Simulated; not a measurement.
Reactions of CH8SiSn (`[CH3][SnH2][SiH3]`).

Calculated with an electronic-structure code (gas phase, PBE0-D4/def2-TZVP geometries, no zero-point term in ΔE). CCSD(T)/CBS adds triple-zeta CCSD(T) − MP2 to the extrapolated MP2 energy (def2 sets, frozen cores). This one scheme is used for every species, atoms too. Double bonds are as drawn, so ΔE can hold a change between cis and trans. Functionals use def2-TZVPP. No spin–orbit coupling; open shells (•) take unrestricted orbitals. Spin–orbit coupling would lower the free atoms: a little for F. Elements past krypton have def2 core potentials. For Ge, Se, Sn outer-core shells are correlated without core-valence functions, so the limit isn't a true one: a few kJ/mol of doubt a bond, and 10 to 20 or more in all where bonds break to atoms. Scalar relativity is left out up to krypton. One conformer a species, not always the lowest.

```json
{"reaction": "`[CH3][SnH2][SiH3]` + `C=C(F)NC` → `C=[C](F)[SnH2][CH3]` + `CN[SiH3]`", "PBE-D4 (eV)": "0.08"}
{"reaction": "`[CH3][SnH2][SiH3]` + F• → `[CH3][SnH][SiH3]`• + H–F", "PBE-D4 (eV)": "-2.91"}
{"reaction": "`[CH3][SnH2][SiH3]` + `CO/C=C/F` → `[CH3][SnH2]/[CH]=C\\F` + `CO[SiH3]`", "PBE-D4 (eV)": "-0.94"}
{"reaction": "`[CH3][SnH2][SiH3]` + `N=COC[SeH]` → `[CH3][SnH2][O]C=N` + `[SiH3]C[SeH]`", "PBE-D4 (eV)": "-0.79"}
{"reaction": "`[CH3][SnH2][SiH3]` + `F[Si](F)(F)[SiH2]Cl` → `[SiH3][SnH2][Cl]` + `C[SiH2][Si](F)(F)F`", "PBE-D4 (eV)": "-0.30"}
{"reaction": "`[CH3][SnH2][SiH3]` + `CN[Si](N)(F)F` → `[CH3][SnH2][SiH2]F` + `CN[SiH](N)F`", "PBE-D4 (eV)": "0.47"}
{"reaction": "`[CH3][SnH2][SiH3]` + `[CH3][Al]([F])[CH2]F` → `F[CH2][SnH2][SiH3]` + `[CH3][Al]([CH3])[F]`", "PBE-D4 (eV)": "-0.07"}
{"reaction": "`[CH3][SnH2][SiH3]` + `C=C1[SiH2]C1O` → `[CH3][SnH2][SiH2]O` + `C=C1C[SiH2]1`", "PBE-D4 (eV)": "-2.00"}
{"reaction": "`[CH3][SnH2][SiH3]` + `[OH][GeH3]` → `[SiH3][O][GeH3]` + `[CH3][SnH3]`", "PBE-D4 (eV)": "-0.53"}
{"reaction": "`[CH3][SnH2][SiH3]` + `[NH2][Zn][CH2]C=O` → `[CH3][SnH2][SiH2]N` + `O=C[CH2][ZnH]`", "PBE-D4 (eV)": "-0.15"}
```

(1) Give the CCSD(T)/CBS values in the same order. (Estimate.)

Largest T1 diagnostic: 0.023, for `C=C1[SiH2]C1O`.

Results:

(1) The program gave: -0.20, -2.71, -1.30, -0.98, -0.26, 0.49, -0.05, -2.49, -0.74, -0.11 eV.

Wall times of runs on species here (2 to 13 atoms): PBE-D4/def2-TZVPP single point (30 runs), 0.2 to 5.5 s each; PBE0-D4/def2-TZVPP single point (30 runs), 0.15 to 9 s each; PBE0-D4/def2-TZVP relaxation (30 runs), 0.76 to 72 s each; CCSD(T)/def2-TZVPP single point (28 runs), 0.25 s to 9.9 min each; PBE0-D4/def2-TZVP vibrational analysis (16 runs), 1.2 s to 4.8 min each. They ran on 2 to 4 threads of various AMD EPYC, Arm Neoverse and Intel Xeon processors (where recorded). Some hosts were shared, and the program was a development build.
